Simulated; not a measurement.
Species: the samarium ion Sm4+. Configuration: [Xe] 4f4.

Calculated with a radial shooting solver on a logarithmic mesh with Libxc functionals: scalar-relativistic Kohn-Sham, TASK exchange with Perdew-Wang LDA correlation, spin-unpolarised, spherical densities, finite nucleus; meta-GGA in the generalised Kohn-Sham scheme; Fermi nuclear charge, rms radius 5.0819 fm.

Energy parts (eV):
total: -283620.15
kinetic: 303126.05
electron-nucleus: -687480.48
Hartree: 107043.30
exchange-correlation: -6309.02

Orbitals (lengths in bohr, moments of r in powers of bohr):
\begin{tabular}{lrrr}
orbital & occ. & eigenvalue (eV) & <r> \\ \hline
1s & 2 & -46800.43 & 0.02276 \\
2s & 2 & -7720.067 & 0.09709 \\
2p & 6 & -6891.136 & 0.08554 \\
3s & 2 & -1743.578 & 0.2551 \\
3p & 6 & -1483.463 & 0.2534 \\
3d & 10 & -1130.220 & 0.2311 \\
4s & 2 & -393.3970 & 0.5788 \\
4p & 6 & -306.8452 & 0.6115 \\
4d & 10 & -184.4479 & 0.6645 \\
4f & 4 & -51.2610 & 0.8416 \\
5s & 2 & -89.8184 & 1.349 \\
5p & 6 & -66.3932 & 1.512 \\
\end{tabular}

The highest occupied level is 4f at -51.261 eV. The density falls to 0.001 e/bohr^3 at r = 3.12 bohr.

Run on one thread of a shared host, so times are rough (Arm Neoverse N1): 0.17 s of CPU time, 0.17 s wall, 14 iterations on 2189 mesh points.
